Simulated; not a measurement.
Reaction (formal exchange of groups at the Se–Si bond): `C[Se][SiH3]` + `N#CCC#N` → `C[Se]CC#N` + `N#C[SiH3]`

Program: an electronic-structure code. Geometries: PBE0-D4/def2-TZVP. ΔE: electronic, gas phase. CBS: MP2 limit from def2 TZ/QZ plus the TZ coupled-cluster correction, frozen cores. This one scheme is used for every species. Functionals use def2-TZVPP. B3LYP here is the variant with VWN-RPA as its local correlation; programs differ in this. For Se outer-core shells are correlated without core-valence functions, which leaves a few kJ/mol of doubt a bond. Scalar relativity is left out up to krypton. Each species was taken in one conformer, which may not be the lowest.

`C[Se][SiH3]`:

Cartesian coordinates in Å:
```
C 1.339 -0.472 0.745
Se -0.533 -1.041 0.833
Si -1.323 0.429 -0.701
H 1.734 -0.627 -0.258
H 1.883 -1.096 1.451
H 1.430 0.572 1.036
H -2.781 0.176 -0.812
H -0.669 0.228 -2.021
H -1.080 1.832 -0.273
```

`N#CCC#N`:

```xyz
7

N    -0.963    1.698    1.378
C    -0.657    0.850    0.669
C    -0.302   -0.234   -0.239
C     1.134   -0.480   -0.291
N     2.260   -0.694   -0.350
H    -0.661    0.009   -1.244
H    -0.812   -1.149    0.077
```

`C[Se]CC#N`:

```xyz
10

C    -0.869    0.355    1.309
Se    0.653    1.254    0.512
C     0.684    0.236   -1.162
C     0.784   -1.184   -0.922
N     0.831   -2.312   -0.700
H    -1.770    0.530    0.723
H    -0.664   -0.711    1.398
H    -0.990    0.787    2.301
H     1.555    0.591   -1.715
H    -0.212    0.454   -1.745
```

`N#C[SiH3]`:

Cartesian coordinates in Å:
```
N -0.963 -2.117 0.648
C -0.503 -1.107 0.340
Si 0.234 0.514 -0.157
H -0.208 1.523 0.829
H -0.264 0.831 -1.513
H 1.704 0.356 -0.146
```

| level | ΔE (kJ/mol) | difference from CCSD(T)/CBS |
| --- | --- | --- |
| PBE-D4 | 25.5 | 6.2 |
| B3LYP-D4 | 19.2 | -0.1 |
| ωB97X-V | 21.2 | 1.9 |
| ωB97M-V | 19.8 | 0.5 |
| PBE | 26.5 | 7.2 |
| r2SCAN | 22.8 | 3.5 |
| PBE0 | 29.2 | 9.9 |
| B3LYP | 20.9 | 1.6 |
| HF/def2-TZVPP | 24.1 | 4.8 |
| MP2/def2-TZVPP | 15.5 | -3.8 |
| SCS-MP2/def2-TZVPP | 14.3 | -5.0 |
| CCSD/def2-TZVPP | 17.9 | -1.4 |
| CCSD(T)/def2-TZVPP | 16.0 | -3.3 |
| HF/def2-QZVPP | 23.5 | 4.2 |
| SCS-MP2/def2-QZVPP | 15.8 | -3.5 |
| HF/CBS(def2) | 23.4 | 4.1 |
| CCSD(T)/CBS | 19.3 | 0 |

Largest T1 diagnostic among the species: 0.014.

In def2-TZVPP, CCSD(T) changes the Hartree–Fock value by −8.1 kJ/mol (the triples alone add −1.9 kJ/mol) and MP2 changes it by −8.6 kJ/mol.

CCSD(T)/CBS has its own doubt, a few kJ/mol and more with outer-core shells, so smaller differences from it don't rank the levels.

Wall-clock times of runs on species here (6 to 10 atoms): PBE-D4/def2-TZVPP single point (4 runs), 0.7 to 5.5 s each; B97M-V/def2-TZVPP single point (3 runs), 2.1 to 22 s each; wB97X-V/def2-TZVPP single point (4 runs), 2.1 to 18 s each; PBE0-D4/def2-TZVP relaxation (4 runs), 4.7 to 36 s each; PBE0-D4/def2-TZVP vibrational analysis (3 runs), 17 s to 4 min each; CCSD(T)/def2-TZVPP single point (4 runs), 4.8 s to 4.2 min each. They ran on 2 to 4 threads of Arm Neoverse V1 or Arm Neoverse V2 (where recorded). Some hosts were shared with other jobs. The program was a development build.
